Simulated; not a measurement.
A geometry optimisation was started from the structure below. C3H9O2Si (intended: SMILES CCO[SiH](C)[O]), torsions set: C1-C2-O3-Si4 = 90 deg, C2-O3-Si4-C5 = 0 deg.

```xyz
15

C      1.5183    -1.1209     0.3398
C      0.3002    -1.1581    -0.5783
O     -0.8682    -0.9920     0.1615
Si    -1.6520     0.3871     0.5517
C     -0.4347     1.6996    -0.3433
O     -3.0971     0.6984     0.1901
H      1.4640    -1.9413     1.0514
H      2.4272    -1.2174    -0.2474
H      1.5448    -0.1815     0.8865
H      0.2727    -2.1074    -1.1225
H      0.3590    -0.3354    -1.3041
H     -1.0536     0.5537     1.8874
H     -0.7165     2.6691     0.0349
H     -0.6508     1.6026    -1.3956
H      0.5864     1.4438    -0.1124
```
Charge 0, spin multiplicity 2.

Level of theory: PBE0/def2-TZVP, unrestricted.

After 42 energy evaluations the energy has fallen by 92.5 kJ/mol and the intended bonds are there. The end point (C1): minimum. The set torsions now read -169, -58°.

Final geometry:
```xyz
15

C      1.7110    -1.9006     0.1600
C      0.7132    -0.8873    -0.3426
O      0.0264    -0.3166     0.7589
Si    -1.3009     0.6289     0.6605
C     -1.0482     2.1585    -0.3861
O     -2.5976    -0.0790    -0.0866
H      1.2043    -2.7004     0.7035
H      2.2570    -2.3421    -0.6771
H      2.4300    -1.4299     0.8334
H     -0.0036    -1.3640    -1.0220
H      1.2268    -0.0968    -0.9044
H     -1.6505     0.9187     2.0705
H     -1.9080     2.8250    -0.3061
H     -0.9019     1.9041    -1.4372
H     -0.1583     2.6817    -0.0251
```

Another start of this set ends 87.1 kJ/mol lower at this level (C[CH]O[Si@@H](C)O; C1). At the end point <S²> = 0.75. Bonds are judged by distance (1.2 times the sum of covalent radii, 1.32 for bridging hydrogen, 1.5 where pieces are held stiffly; atoms across a flat four-ring of two O, N, S or halogen bridges, and doubly bridged s-block atoms, are not joined).
